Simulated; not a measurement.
**Molecular dynamics of CH$_{5}$Ga**

input.yaml

```yaml
crystal:
  periodic: [false, false, false]
  atoms:
    - { symbol: Ga, position_ang: [0.460727, 0.011927, 0.962267] }
    - { symbol: H, position_ang: [1.430732, -0.536781, -0.495474] }
    - { symbol: C, position_ang: [-0.777702, 0.443938, -0.391121] }
    - { symbol: H, position_ang: [0.465972, -0.576843, -0.756619] }
    - { symbol: H, position_ang: [0.666766, -0.954119, 2.170576] }
    - { symbol: H, position_ang: [-0.383363, 1.042736, -1.224168] }
    - { symbol: H, position_ang: [-1.863031, 0.569243, -0.265359] }
basis:
  gaussian: { orbitals: def2-SVP }
hamiltonian:
  xc: b3lyp
  dispersion: d4
md:
  timestep: 0.5
  n_steps: 200
  ensemble: nve
  temperature: 300.0
  initial_velocities: maxwell_boltzmann
  seed: 8680
```

Command:

```bash
$ dft run input.yaml --threads 1 --pin off --max-ram 2048MiB --backend cpu --events-out ev --progress --plain --runs-dir out
```

It starts at the highest image of a converged band. Of that band: Neighbouring images differ by up to 2.0 eV, so the band resolves the path poorly. A vibrational analysis at the climbing image gives one clearly imaginary mode, 1282i cm⁻¹: a first-order saddle point.

Output, in part (step lines, the closing report, with atoms numbered from 0):

```
md step     0: t =     0.00 fs  T =   300.0 K  F+E_penalty+E_count = -53486.95550999 eV  E_kin = 0.193890 eV  conserved = -53486.76161999 eV  (26 SCF iters)
[... lines left out ...]
Total energy: -53488.39004809 eV, -1965.6620785343 hartree
Atom 0 at     0.504201    -0.032578     0.967697 Å, force     1.379661     0.259061    -0.230863 eV/Å
Atom 1 at     2.182657    -0.561554     1.141742 Å, force    -1.574450     0.208957    -0.584659 eV/Å
Atom 2 at    -0.939098     0.500970    -0.566549 Å, force     5.653447     1.839858    -0.168586 eV/Å
Atom 3 at    -1.244088    -0.158650    -1.262868 Å, force    -2.456020    -3.655192    -1.372148 eV/Å
Atom 4 at     0.164200     0.600816     2.446419 Å, force    -0.296726    -0.283992    -0.634883 eV/Å
Atom 5 at    -0.480222     1.135652    -1.445995 Å, force    -0.216925     0.260260     2.368084 eV/Å
Atom 6 at    -1.389426     0.926774     0.264432 Å, force    -2.488988     1.371047     0.623055 eV/Å
Dipole moment:    -0.207122    -0.037327    -0.212089 e Å
```

The steps, from the saved trajectory:

```
time (fs)  T (K)  potential energy less start (eV)  conserved less start (meV/atom)
      0.0    300                             0.000                             0.00
      3.0    198                             0.067                             0.14
      6.0    276                             0.016                             0.12
      9.0    873                            -0.368                             0.39
     12.0   2613                            -1.502                            -1.02
     15.0   3519                            -2.089                            -1.30
     18.0   2600                            -1.485                             0.29
     21.0   3056                            -1.780                             0.09
     24.0   4572                            -2.774                            -1.83
     27.0   3367                            -1.990                            -1.05
     30.0   2611                            -1.493                             0.11
     33.0   2174                            -1.209                             0.24
     36.0   3272                            -1.934                            -1.89
     39.0   2350                            -1.335                            -1.53
     42.0   1013                            -0.460                             0.16
     45.0    837                            -0.344                             0.40
     48.0   2858                            -1.667                            -1.88
     51.0   3333                            -1.972                            -1.67
     54.0   2727                            -1.567                             0.17
     57.0   2946                            -1.710                             0.04
     60.0   4185                            -2.520                            -1.38
     63.0   3651                            -2.173                            -1.05
     66.0   2348                            -1.322                             0.31
     69.0   2336                            -1.316                             0.03
     72.0   3299                            -1.944                            -0.83
     75.0   2266                            -1.269                             0.15
     78.0   1577                            -0.825                            -0.03
     81.0   1177                            -0.565                             0.17
     84.0   2554                            -1.458                            -0.24
     87.0   2873                            -1.660                             0.44
     90.0   4054                            -2.433                            -0.99
     93.0   3541                            -2.093                             0.20
     96.0   4316                            -2.602                            -0.92
     99.0   2681                            -1.534                             0.72
```

All steps were run. The conserved energy stayed within 2.3 meV per atom of its start (net change -0.077 meV per atom), so the integration is sound. The system heated up, since it started high on the potential surface and ran downhill. A run of 0.1 ps of so small a system gives no equilibrium averages. The orbitals stay closed-shell, which can raise the energy where a bond breaks towards radicals; this wasn't checked here.

The step under study would form H2–H4 and break Ga1–H2, C3–H4. These pairs go: H2–H4 1.00 → 4.21 Å, Ga1–H2 1.83 → 1.77 Å, C3–H4 1.65 → 1.01 Å. In the last frame they stand as before the step (other bonds may differ from the relaxed reactants and products). These pairs come and go: their bonding changes 13 times, last at 83 of 100 fs, so the outcome isn't settled. Also parted: Ga1–H4 1.82 → 2.84 Å. It ends as one piece, CH5Ga. Pairs count as bonded within 1.25 times the sum of covalent radii (0.12 Å more for H–H).

Last frame:

```xyz
7
Properties=species:S:1:pos:R:3
Ga 0.504 -0.033 0.968
H 2.183 -0.562 1.142
C -0.939 0.501 -0.567
H -1.244 -0.159 -1.263
H 0.164 0.601 2.446
H -0.480 1.136 -1.446
H -1.389 0.927 0.264
```

Time of the run: 12 min on 1 thread of Arm Neoverse N1, with other jobs on the host, peak memory 0.24 GiB.
